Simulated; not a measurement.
Reactions of CH$_{8}$BFSi$_{2}$, SMILES `C[SiH](F)B[SiH3]`.

Calculated with an electronic-structure code (gas phase, PBE0-D4/def2-TZVP geometries, no zero-point term in ΔE). CBS: MP2 limit from def2 TZ/QZ plus the TZ coupled-cluster correction, frozen cores. This one scheme is used for every species, atoms too. No spin–orbit coupling; open shells (•) take unrestricted orbitals. Spin–orbit coupling would lower the free atoms: a little for B, C, F, Si. One conformer a species, not always the lowest.

Order these by ΔE at CCSD(T)/CBS, lowest first. (Estimate.)
A. `C[SiH](F)B[SiH3]` + H₂ → `C[SiH2]B[SiH3]` + H–F
B. `C[SiH](F)B[SiH3]` + `O[SiH3]` → `[SiH3]BO[SiH3]` + `C[SiH2]F`
C. `C[SiH](F)B[SiH3]` → `B[Si](C)(F)[SiH3]`
D. `C[SiH](F)B[SiH3]` → `F[SiH2]B[SiH3]` + `[CH2]` (triplet)
E. `C[SiH](F)B[SiH3]` + BH₃ → `B[SiH](C)B[SiH3]` + H–F
F. `C[SiH](F)B[SiH3]` + `NB(F)[SiH2]Cl` → `CNB(F)[SiH2]Cl` + `F[SiH2]B[SiH3]`
G. `C[SiH](F)B[SiH3]` → B• + C• + F• + 8 H• + 2 Si•
H. `C[SiH](F)B[SiH3]` + CH₃OH → `COB[SiH3]` + `C[SiH2]F`

H (-166.4 kJ/mol), B (-152.5 kJ/mol), C (-5.7 kJ/mol), F (+76.8 kJ/mol), A (+113.7 kJ/mol), E (+143.2 kJ/mol), D (+483.5 kJ/mol), G (+4432.6 kJ/mol).

Largest T1 diagnostic: 0.015, for `B[SiH](C)B[SiH3]`.

Wall-clock times of runs on species here: PBE0-D4/def2-TZVP vibrational analysis (11 runs), 0.15 s to 3.1 min each. They ran on 2 to 4 threads of various AMD EPYC, Arm Neoverse and Intel Xeon processors (where recorded). Some shared hosts; development build.
